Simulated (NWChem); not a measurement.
```csv
,SMILES,formula,geometry optimised at
A,[Si@H](Cl)([SiH2]O)F,Si2H4OClF,PBE0/def2-SVP
B,[SiH]OC,"CH4OSi, singlet",PBE0/def2-SVP
C,[O]=[W]([OH])([F])([F])[F],WHO2F3,PBE0/def2-SVP
D,[OH][GeH3],GeH4O,PBE0/def2-SVP
```

Problem. Rank by dipole moment, lowest first, as NWChem gives it at PBE/def2-SVP; def2 core potentials past Kr. Flexible species stand in one conformer each, which need not be the lowest.

Solution. A (0.59 D), D (1.37 D), B (1.75 D), C (3.35 D)
